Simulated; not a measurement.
C₂₈H₂₈MoN₄O⁺, that is MoO octamethylporphyrin with one electron fewer. Total charge 1; doublet. Geometry PBE-D4/def2-SVP, that of the neutral singlet; atoms count from 1.

Cartesian coordinates in Å:
```
C -2.328 3.717 3.578
C -2.116 2.976 2.296
C -2.871 3.020 1.137
C -4.108 3.811 0.854
C -2.233 2.120 0.192
C -2.656 1.905 -1.118
C -2.069 1.021 -2.034
N -0.968 0.220 -1.781
C -0.773 -0.531 -2.928
C 0.197 -1.531 -3.089
C 1.123 -1.933 -2.127
N 1.266 -1.341 -0.884
C 2.302 -2.013 -0.255
C 2.705 -1.823 1.071
C 2.137 -0.948 2.007
N 1.125 -0.052 1.721
C 0.841 0.607 2.902
C -0.138 1.601 3.035
C -1.042 2.025 2.056
N -1.117 1.532 0.762
C 1.697 0.123 3.965
C 1.674 0.620 5.375
C 2.512 -0.853 3.402
C 3.590 -1.660 4.054
C 2.851 -3.032 -1.137
C 3.989 -3.937 -0.789
C 2.100 -2.993 -2.299
C 2.226 -3.842 -3.524
C -1.754 -0.183 -3.936
C -1.848 -0.811 -5.290
C -2.568 0.789 -3.375
C -3.756 1.473 -3.974
H -3.217 4.375 3.527
H -2.477 3.025 4.434
H -1.455 4.355 3.830
H -3.978 4.474 -0.028
H -4.974 3.151 0.633
H -4.389 4.452 1.712
H -3.533 2.470 -1.463
H 0.222 -2.050 -4.057
H 3.517 -2.470 1.433
H -0.239 2.063 4.027
H 2.470 0.152 5.986
H 1.820 1.719 5.426
H 0.704 0.402 5.873
H 3.686 -1.418 5.130
H 3.393 -2.750 3.975
H 4.580 -1.478 3.584
H 4.246 -4.611 -1.629
H 3.754 -4.575 0.090
H 4.904 -3.362 -0.532
H 1.278 -4.373 -3.753
H 2.476 -3.234 -4.420
H 3.018 -4.607 -3.412
H -2.064 -1.899 -5.225
H -0.900 -0.706 -5.859
H -2.652 -0.352 -5.898
H -3.622 2.575 -4.007
H -3.944 1.131 -5.010
H -4.680 1.280 -3.389
Mo 0.471 0.507 -0.208
O 1.597 1.675 -0.636
```

In the def2 sets Mo takes a core potential; there is no spin–orbit coupling. Single mean-field runs in def2-SVP are fitted with def2-universal-jkfit.

**Question.** Estimate the Mulliken populations of the heavy atoms from the PBE0/def2-SVP orbitals of the program.

**Answer.** 
```tsv
atom	charge (e)	spin (α − β)	d electrons
C1	0.02	0.00	–
C2	-0.15	0.00	–
C3	-0.15	0.00	–
C4	0.02	0.00	–
C5	0.20	0.01	–
C6	-0.10	0.00	–
C7	0.19	0.01	–
N8	-0.49	-0.03	–
C9	0.19	0.01	–
C10	-0.10	0.00	–
C11	0.20	0.01	–
N12	-0.50	-0.03	–
C13	0.20	0.01	–
C14	-0.09	0.00	–
C15	0.19	0.01	–
N16	-0.49	-0.03	–
C17	0.19	0.01	–
C18	-0.09	0.00	–
C19	0.20	0.01	–
N20	-0.50	-0.03	–
C21	-0.15	0.00	–
C22	0.02	0.00	–
C23	-0.15	0.00	–
C24	0.02	0.00	–
C25	-0.15	0.00	–
C26	0.02	0.00	–
C27	-0.15	0.00	–
C28	0.02	0.00	–
C29	-0.16	0.00	–
C30	0.02	0.00	–
C31	-0.16	0.00	–
C32	0.03	0.00	–
Mo61	1.21	1.19	3.86
O62	-0.28	-0.11	–
```
Mulliken values depend strongly on the basis.

**Question.** Where does the spin sit?

**Answer.** Summed by element: C 0.05, N -0.13, H 0.00, Mo 1.19, O -0.11, of 1 unpaired in all. Largest on single atoms: Mo61 1.19, O62 -0.11, N16 -0.03.

**Question.** And the Mayer bond orders between heavy atoms (over 0.3, the first 40 of 41)?

**Answer.** N8–Mo61 0.71 (2.15 Å); N12–Mo61 0.72 (2.12 Å); N16–Mo61 0.73 (2.11 Å); N20–Mo61 0.72 (2.12 Å); Mo61–O62 2.26 (1.68 Å); C1–C2 1.10 (1.50 Å); C2–C3 1.58 (1.38 Å); C2–C19 1.16 (1.45 Å); C3–C4 1.10 (1.50 Å); C3–C5 1.16 (1.45 Å); C5–C6 1.38 (1.39 Å); C5–N20 1.15 (1.38 Å); C6–C7 1.37 (1.40 Å); C7–N8 1.15 (1.38 Å); C7–C31 1.17 (1.45 Å); N8–C9 1.15 (1.38 Å); C9–C10 1.37 (1.40 Å); C9–C29 1.17 (1.45 Å); C10–C11 1.38 (1.39 Å); C11–N12 1.15 (1.38 Å); C11–C27 1.16 (1.45 Å); N12–C13 1.14 (1.39 Å); C13–C14 1.38 (1.40 Å); C13–C25 1.16 (1.45 Å); C14–C15 1.37 (1.40 Å); C15–N16 1.15 (1.38 Å); C15–C23 1.17 (1.45 Å); N16–C17 1.15 (1.38 Å); C17–C18 1.37 (1.40 Å); C17–C21 1.17 (1.45 Å); C18–C19 1.38 (1.40 Å); C19–N20 1.14 (1.39 Å); C21–C22 1.10 (1.50 Å); C21–C23 1.57 (1.39 Å); C23–C24 1.10 (1.50 Å); C25–C26 1.10 (1.50 Å); C25–C27 1.58 (1.38 Å); C27–C28 1.10 (1.50 Å); C29–C30 1.10 (1.50 Å); C29–C31 1.57 (1.39 Å).
